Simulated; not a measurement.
Results of a calculation; reference values are marked as such.
Exchange energies: the exact (Fock) value of the Kohn-Sham orbitals and density-functional approximations, as 100 (|E| - |E exact|)/|E exact|, negative where the magnitude is too small. Species: Mg2+ [Ne]; Zn [Ar] 3d10 4s2. Level of theory: non-relativistic Kohn-Sham, r2SCAN, spin-polarised, spherical densities, point nucleus; meta-GGA in the generalised Kohn-Sham scheme (a radial shooting solver on a logarithmic mesh with Libxc functionals). Every spin shell is full or empty, so the densities are truly spherical. Functionals are evaluated on that one density, not self-consistently.

| functional | Mg2+ | Zn |
|---|---|---|
| exact (hartree) | -15.6591 | -69.4940 |
| LDA | -8.70 | -5.65 |
| B88 | +0.02 | +0.42 |
| PW91 | -0.18 | +0.38 |
| OPTX | +0.02 | +1.02 |
| WC | -1.77 | -0.71 |
| G96 | +0.13 | +0.64 |
| SCAN | +0.36 | +0.49 |
| r2SCAN | +0.17 | +0.25 |
| MVS | -0.06 | +0.25 |

Cost: of two timed runs behind this, the shorter took 0.11 s of wall time and the longer 0.19 s, on one thread (processor not recorded).
